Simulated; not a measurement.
Born–Oppenheimer molecular dynamics of FH6NSSi2 (11 atoms, charge 0, multiplicity 1). It starts from a relaxed structure.

Level of theory: RKS PBE0-D4/STO-3G.

```json
{
  "ensemble": "NVT, Nosé–Hoover chain",
  "time step": "0.5 fs",
  "steps asked": "133",
  "set temperature": "500 K",
  "thermostat": "time constant 50 fs, chain length 3",
  "seed": "662779"
}
```

First frame:

```xyz
11
Properties=species:S:1:pos:R:3
N -1.774 -0.153 -0.863
Si -0.021 -0.164 -1.178
Si 1.340 0.176 0.624
F 1.749 1.771 0.769
S 0.472 -0.500 2.447
H -2.003 -0.844 -0.109
H -2.056 0.767 -0.446
H 0.286 -1.460 -1.741
H 0.227 0.853 -2.176
H 2.576 -0.576 0.491
H -0.730 0.074 2.204
```

**Question.** What does the run give?

**Answer.** The run went to its last step.

```json
{"steps done": "133", "time covered": "66.5 fs", "mean temperature over the second half": "394 K", "spread of the potential energy over the second half": "5.9 meV per atom", "mean potential energy of the second half above the start": "25.6 meV per atom"}
```

The conserved energy stayed within 0.28 meV per atom of its start (net change 0.19 meV per atom), so the integration is sound. The mean temperature of the second half is 21 % below the set value. A run of 0.067 ps of so small a system gives no equilibrium averages. Limits of this set-up: minimal basis.

**Question.** What happens to the structure?

**Answer.** The same pairs are bonded in the first frame and the last. Pairs count as bonded within 1.25 times the sum of covalent radii (0.12 Å more for H–H). This is one draw of velocities; another would differ in detail.

**Question.** How do temperature and energy run in time?

**Answer.** 
```
time (fs)  T (K)  potential energy less start (eV)  conserved less start (meV/atom)
      0.0    500                             0.000                             0.00
      5.5    335                             0.194                             0.08
     11.0    247                             0.301                             0.16
     16.5    340                             0.199                             0.14
     22.0    307                             0.251                             0.18
     27.5    303                             0.273                             0.18
     33.0    304                             0.290                             0.18
     38.5    378                             0.231                             0.14
     44.0    376                             0.262                             0.13
     49.5    344                             0.328                             0.12
     55.0    484                             0.201                             0.06
     60.5    504                             0.222                             0.13
     66.0    411                             0.374                             0.21
```

Time of the run: 10 min on 1 CPU thread of a shared host.
